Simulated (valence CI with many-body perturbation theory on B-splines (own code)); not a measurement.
## Valence orbitals of Lv⁸⁴⁺

Method: valence CI with perturbative core correlation (CI+MBPT): four valence electrons over a frozen Dirac-Fock core [Ar] 3d10, radial functions for each j: 11 s, 11 p, 10 d, 8 f, 5 g, 2 h, with the one-electron correlation potential Σ1 (screened to all orders), the two-electron term Σ2, the three-electron term Σ3, Breit, model QED; selected single and double excitations, second order for the rest, scaled by the run's own slope (own B-spline code, finite nucleus).

The last digits are not significant, and no measured levels were compared; by estimate large intervals hold to a few tenths of a per cent, small ones and those within an open d or f shell to about a per cent. Among the levels kept, up to 450 cm⁻¹ of a level comes from second order outside the variational space, and about a tenth of that is noise between levels of different J, which matters for small intervals. The list stops below the first excitations out of the core. The start configuration was taken from a lighter ion of the sequence.

These are the spectroscopic orbitals of the CI (the correlating ones are not listed), shaped by the core and the other valence electrons. h is the expectation value of the core's Dirac-Fock operator, without the valence repulsion; Σ1 is computed up to l = 3 at one energy for each symmetry, that of its lowest orbital but kept below the first core excitation, so for empty shells it is not the orbital's own correlation shift; Breit and QED include the response of the core, and the two lowest orbitals of each symmetry also the frequency dependence of Breit exchange, which makes a step in that column.

```
Orbital  h (hartree)  Σ1 (cm⁻¹)  Breit (cm⁻¹)  QED (cm⁻¹)  ⟨r⟩ (bohr)
  4s1/2      -335.09     -20842        111050       74534      0.1981
  5s1/2      -200.41      -7459         48857       34385      0.3329
  6s1/2      -133.18      -3620         25310       18439      0.5036
  7s1/2      -94.845      -2062         15003       11039      0.7092
  8s1/2      -70.949      -1294          9627        7125      0.9501
  9s1/2      -55.059       -867          6545        4863       1.226
  4p1/2      -327.19     -23892        173192       20369      0.1920
  5p1/2      -196.54      -8606         77319        9376      0.3290
  6p1/2      -131.03      -4223         39672        5069      0.5013
  7p1/2      -93.536      -2420         23668        3047      0.7087
  8p1/2      -70.095      -1524         15250        1972      0.9513
  9p1/2      -54.471      -1025         10399        1349       1.229
  4p3/2      -282.15     -15313         66573       19531      0.2253
  5p3/2      -175.08      -6358         31475        9470      0.3714
  6p3/2      -119.16      -3319         20923        5294      0.5529
  7p3/2      -86.294      -1969         12796        3255      0.7696
  8p3/2      -65.358      -1269          8393        2141       1.022
  9p3/2      -51.205       -867          5802        1483       1.309
  4d3/2      -270.92     -19556         64651        -737      0.2119
  5d3/2       -169.6      -7825         31042        -160      0.3612
  6d3/2      -116.09      -4039         17330       -35.0      0.5455
  7d3/2       -84.41      -2384         10639        -2.2      0.7651
  8d3/2      -64.117      -1532          6997         6.6       1.020
  4d5/2      -263.13     -16821         42376        2206      0.2197
  5d5/2      -165.73      -6672         19494        1248      0.3708
  6d5/2       -113.9      -3442         11023         752      0.5570
  7d5/2      -83.043      -2034          6697         482      0.7784
  8d5/2      -63.209      -1309          4379         326       1.035
  4f5/2      -251.98     -17970         32405       -2271      0.1934
  5f5/2      -160.68      -5964         13757       -1080      0.3481
  6f5/2      -111.13      -3009          7172        -602      0.5372
  7f5/2      -81.359      -1780          4282        -370      0.7614
  4f7/2      -249.41     -15836         16510        -530      0.1969
  5f7/2      -159.29      -5315          7092        -200      0.3523
  6f7/2      -110.31      -2716          3843       -98.3      0.5420
  7f7/2      -80.838      -1620          2327       -56.1      0.7670
  5g7/2      -156.47                     2090        -348      0.3144
  6g7/2      -108.75                     1643        -229      0.5056
  7g7/2      -79.876                     1114        -153      0.7321
  5g9/2      -155.82                      560        74.4      0.3167
  6g9/2      -108.36                      441        20.1      0.5081
  7g9/2       -79.63                      287         5.5      0.7349
  6h9/2      -108.02                                           0.4537
 6h11/2      -107.77                                           0.4554
```

Among the shells of the start configuration 4s2 4p2, Σ1 is largest in size for 4p1/2, where it is 0.033 % of h.

Lowest root of each symmetry, sizes in configuration state functions:

| J | Parity | Roots | Reference | Variational | Second order | Change by selected CI (cm⁻¹) | Change by second order (cm⁻¹) |
| --- | --- | --- | --- | --- | --- | --- | --- |
| 0 | even | 12 | 41 | 24166 | 88239 | -15520 | 0 |
| 1 | even | 14 | 81 | 31999 | 229611 | -13089 | -44 |
| 2 | even | 21 | 117 | 31999 | 300140 | -13468 | -136 |
| 3 | even | 14 | 100 | 32000 | 294135 | -18834 | -149 |
| 4 | even | 10 | 85 | 31995 | 312932 | -19774 | -152 |
| 5 | even | 3 | 48 | 32000 | 210582 | -13310 | -53 |
| 0 | odd | 8 | 44 | 22647 | 71086 | -11437 | -2 |
| 1 | odd | 20 | 117 | 31998 | 273783 | -13573 | -88 |
| 2 | odd | 25 | 149 | 31995 | 306662 | -12638 | -196 |
| 3 | odd | 23 | 143 | 31999 | 382854 | -16937 | -290 |
| 4 | odd | 15 | 114 | 31999 | 352589 | -22031 | -189 |
| 5 | odd | 6 | 76 | 32000 | 288765 | -16392 | -150 |
| 6 | odd | 2 | 41 | 26448 | 160520 | -16702 | -23 |

Run time: the calculation behind this took 2.3 min of wall time on one thread of AMD EPYC 7R43 (Zen 3). The host was shared with other jobs.
